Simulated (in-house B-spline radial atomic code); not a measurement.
Ionisation energies along the 22-electron series, configuration [Ar] 3d4, as differences of self-consistent energies. Dirac energy differences include first-order Breit, QED and recoil terms. NIST's values go from ground level to ground level; the uncertainty of those that are theory runs from under 0.1 % in few-electron ions to several per cent in heavy many-electron ones. Computed with a B-spline radial code for spherical atoms: Dirac-Hartree-Fock, average of the configuration, finite nuclei.

```json
{"ion": "Rn64+", "configuration after": "[Ar] 3d3", "ionisation energy (eV)": "7195.1", "IE/(q+1)² (eV)": "1.703", "Breit and QED recoil part (eV)": "-5.7771", "tabulated value (eV)": "7283", "tabulated kind": "tabulated theory", "computed minus tabulated (eV)": "-88"}
{"ion": "Fr65+", "configuration after": "[Ar] 3d3", "ionisation energy (eV)": "7409.1", "IE/(q+1)² (eV)": "1.7009", "Breit and QED recoil part (eV)": "-6.0452", "tabulated value (eV)": "7500", "tabulated kind": "tabulated theory", "computed minus tabulated (eV)": "-91"}
{"ion": "Ra66+", "configuration after": "[Ar] 3d3", "ionisation energy (eV)": "7626.3", "IE/(q+1)² (eV)": "1.6989", "Breit and QED recoil part (eV)": "-6.3214", "tabulated value (eV)": "7720", "tabulated kind": "tabulated theory", "computed minus tabulated (eV)": "-94"}
{"ion": "Ac67+", "configuration after": "[Ar] 3d3", "ionisation energy (eV)": "7846.7", "IE/(q+1)² (eV)": "1.697", "Breit and QED recoil part (eV)": "-6.606", "tabulated value (eV)": "7950", "tabulated kind": "tabulated theory", "computed minus tabulated (eV)": "-103"}
{"ion": "Th68+", "configuration after": "[Ar] 3d3", "ionisation energy (eV)": "8070.4", "IE/(q+1)² (eV)": "1.6951", "Breit and QED recoil part (eV)": "-6.8992", "tabulated value (eV)": "8180", "tabulated kind": "tabulated theory", "computed minus tabulated (eV)": "-110"}
{"ion": "Pa69+", "configuration after": "[Ar] 3d3", "ionisation energy (eV)": "8297.3", "IE/(q+1)² (eV)": "1.6933", "Breit and QED recoil part (eV)": "-7.2009", "tabulated value (eV)": "8410", "tabulated kind": "tabulated theory", "computed minus tabulated (eV)": "-113"}
{"ion": "U70+", "configuration after": "[Ar] 3d3", "ionisation energy (eV)": "8527.4", "IE/(q+1)² (eV)": "1.6916", "Breit and QED recoil part (eV)": "-7.5115", "tabulated value (eV)": "8650", "tabulated kind": "tabulated theory", "computed minus tabulated (eV)": "-123"}
{"ion": "Np71+", "configuration after": "[Ar] 3d3", "ionisation energy (eV)": "8760.8", "IE/(q+1)² (eV)": "1.69", "Breit and QED recoil part (eV)": "-7.8309", "tabulated value (eV)": "8890", "tabulated kind": "tabulated theory", "computed minus tabulated (eV)": "-129"}
{"ion": "Pu72+", "configuration after": "[Ar] 3d3", "ionisation energy (eV)": "8997.4", "IE/(q+1)² (eV)": "1.6884", "Breit and QED recoil part (eV)": "-8.1595", "tabulated value (eV)": "9130", "tabulated kind": "tabulated theory", "computed minus tabulated (eV)": "-133"}
{"ion": "Am73+", "configuration after": "[Ar] 3d3", "ionisation energy (eV)": "9237.3", "IE/(q+1)² (eV)": "1.6869", "Breit and QED recoil part (eV)": "-8.4973", "tabulated value (eV)": "9380", "tabulated kind": "tabulated theory", "computed minus tabulated (eV)": "-143"}
{"ion": "Cm74+", "configuration after": "[Ar] 3d3", "ionisation energy (eV)": "9480.4", "IE/(q+1)² (eV)": "1.6854", "Breit and QED recoil part (eV)": "-8.8442", "tabulated value (eV)": "9630", "tabulated kind": "tabulated theory", "computed minus tabulated (eV)": "-150"}
{"ion": "Bk75+", "configuration after": "[Ar] 3d3", "ionisation energy (eV)": "9726.8", "IE/(q+1)² (eV)": "1.684", "Breit and QED recoil part (eV)": "-9.2008", "tabulated value (eV)": "9880", "tabulated kind": "tabulated theory", "computed minus tabulated (eV)": "-153"}
{"ion": "Cf76+", "configuration after": "[Ar] 3d3", "ionisation energy (eV)": "9976.4", "IE/(q+1)² (eV)": "1.6827", "Breit and QED recoil part (eV)": "-9.567", "tabulated value (eV)": "10140", "tabulated kind": "tabulated theory", "computed minus tabulated (eV)": "-164"}
{"ion": "Es77+", "configuration after": "[Ar] 3d3", "ionisation energy (eV)": "10229.4", "IE/(q+1)² (eV)": "1.6814", "Breit and QED recoil part (eV)": "-9.943", "tabulated value (eV)": "10400", "tabulated kind": "tabulated theory", "computed minus tabulated (eV)": "-171"}
{"ion": "Fm78+", "configuration after": "[Ar] 3d3", "ionisation energy (eV)": "10485.6", "IE/(q+1)² (eV)": "1.6801", "Breit and QED recoil part (eV)": "-10.329", "tabulated value (eV)": "10660", "tabulated kind": "tabulated theory", "computed minus tabulated (eV)": "-174"}
{"ion": "Md79+", "configuration after": "[Ar] 3d3", "ionisation energy (eV)": "10745.2", "IE/(q+1)² (eV)": "1.6789", "Breit and QED recoil part (eV)": "-10.725", "tabulated value (eV)": "10930", "tabulated kind": "tabulated theory", "computed minus tabulated (eV)": "-185"}
{"ion": "No80+", "configuration after": "[Ar] 3d3", "ionisation energy (eV)": "11008.0", "IE/(q+1)² (eV)": "1.6778", "Breit and QED recoil part (eV)": "-11.131", "tabulated value (eV)": "11200", "tabulated kind": "tabulated theory", "computed minus tabulated (eV)": "-192"}
{"ion": "Lr81+", "configuration after": "[Ar] 3d3", "ionisation energy (eV)": "11274.1", "IE/(q+1)² (eV)": "1.6767", "Breit and QED recoil part (eV)": "-11.548", "tabulated value (eV)": "11470", "tabulated kind": "tabulated theory", "computed minus tabulated (eV)": "-196"}
{"ion": "Rf82+", "configuration after": "[Ar] 3d3", "ionisation energy (eV)": "11543.6", "IE/(q+1)² (eV)": "1.6757", "Breit and QED recoil part (eV)": "-11.975", "tabulated value (eV)": "11750", "tabulated kind": "tabulated theory", "computed minus tabulated (eV)": "-206"}
{"ion": "Db83+", "configuration after": "[Ar] 3d3", "ionisation energy (eV)": "11816.4", "IE/(q+1)² (eV)": "1.6747", "Breit and QED recoil part (eV)": "-12.413", "tabulated value (eV)": "12040", "tabulated kind": "tabulated theory", "computed minus tabulated (eV)": "-224"}
```

Where a p, d or f electron is removed, the computed value is a mean over both j, so part of the spin-orbit splitting enters the gap to the tabulated one, beside averaging over terms, missing correlation and the tabulated value's own uncertainty.

Run times: 40 timed runs behind this took 0.34 to 1 s of wall time each (median 0.52 s), on one thread (processor not recorded).
